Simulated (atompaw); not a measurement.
**Plane-wave convergence, PAW (atompaw) potential for polonium (Po)**

- Element: Po
- Generator: atompaw 4.2.0.5
- Type: PAW
- Functional: LDA (PW92)
- Relativity: scalar-relativistic
- Frozen core: [Xe] 4f14
- Valence charge: 16
- Reference configuration: 5d10 6s1.5 6p4.5
- Partial waves: 6s (bound): rc 2.20 bohr; 6s channel at 1.55 Ry: rc 2.20 bohr; 6p (bound): rc 2.20 bohr; 6p channel at 0.4 Ry: rc 2.20 bohr; 5d (bound): rc 1.75 bohr; 5d channel at 1.35 Ry: rc 2.20 bohr
- Local potential: ultrasoft scheme with l = 3 at 0 Ry, radius 2.20 bohr
- Core correction: smooth core density matched at 1.90 bohr
- Augmentation charge: besselshape compensation charge, radius 1.75 bohr; PAW radius 2.20 bohr; waves and projectors: custom rrkj gramschmidtortho

The pseudo-atom Hamiltonian at the reference potential is diagonalised in spherical Bessel functions j_l(qr) that vanish at 20 bohr, with q² up to the cutoff. All-electron valence levels (Ry): 6s -1.3008, 6p -0.4505, 5d -2.5084.

Task: How do the lowest levels (Ry) of each channel move with the cutoff, and are there ghosts?

Result:

```json
{"cutoff (Ry)": "8", "s #1": "-1.3006", "p #1": "-0.4501", "p #2": "0.0263", "d #1": "0.0531", "d #2": "0.1198", "f #1": "0.1126", "Σ f·Δε (mRy)": "25617.2"}
{"cutoff (Ry)": "12", "s #1": "-1.3007", "p #1": "-0.4504", "p #2": "0.0263", "d #1": "0.0509", "d #2": "0.1146", "f #1": "0.1126", "Σ f·Δε (mRy)": "25593.5"}
{"cutoff (Ry)": "15", "s #1": "-1.3008", "p #1": "-0.4504", "p #2": "0.0263", "d #1": "-0.9976", "d #2": "0.0551", "f #1": "0.1126", "Σ f·Δε (mRy)": "15108.5"}
{"cutoff (Ry)": "21", "s #1": "-1.3008", "p #1": "-0.4505", "p #2": "0.0263", "d #1": "-2.3368", "d #2": "0.0546", "f #1": "0.1126", "Σ f·Δε (mRy)": "1716.6"}
{"cutoff (Ry)": "30", "s #1": "-1.3008", "p #1": "-0.4505", "p #2": "0.0263", "d #1": "-2.4967", "d #2": "0.0545", "f #1": "0.1126", "Σ f·Δε (mRy)": "117.1"}
{"cutoff (Ry)": "40", "s #1": "-1.3009", "p #1": "-0.4505", "p #2": "0.0263", "d #1": "-2.5073", "d #2": "0.0545", "f #1": "0.1126", "Σ f·Δε (mRy)": "11.4"}
{"cutoff (Ry)": "45", "s #1": "-1.3009", "p #1": "-0.4505", "p #2": "0.0263", "d #1": "-2.5074", "d #2": "0.0545", "f #1": "0.1126", "Σ f·Δε (mRy)": "10.2"}
{"cutoff (Ry)": "55", "s #1": "-1.3009", "p #1": "-0.4505", "p #2": "0.0263", "d #1": "-2.5082", "d #2": "0.0545", "f #1": "0.1126", "Σ f·Δε (mRy)": "2.4"}
{"cutoff (Ry)": "70", "s #1": "-1.3009", "p #1": "-0.4505", "p #2": "0.0263", "d #1": "-2.5083", "d #2": "0.0545", "f #1": "0.1126", "Σ f·Δε (mRy)": "1.1"}
{"cutoff (Ry)": "80", "s #1": "-1.3009", "p #1": "-0.4505", "p #2": "0.0263", "d #1": "-2.5083", "d #2": "0.0545", "f #1": "0.1126", "Σ f·Δε (mRy)": "0.8"}
{"cutoff (Ry)": "100", "s #1": "-1.3009", "p #1": "-0.4505", "p #2": "0.0263", "d #1": "-2.5084", "d #2": "0.0545", "f #1": "0.1126", "Σ f·Δε (mRy)": "0.2"}
{"cutoff (Ry)": "400", "s #1": "-1.3009", "p #1": "-0.4505", "p #2": "0.0263", "d #1": "-2.5084", "d #2": "0.0545", "f #1": "0.1126", "Σ f·Δε (mRy)": "0.0"}
```

Result: no extra level below or beside the all-electron valence levels (s, p, d, f tested); 10 mRy is reached at 50 Ry and 1 mRy at 80 Ry.

Timing: the atompaw run behind this needed 13 s of wall time on one thread (processor not recorded).
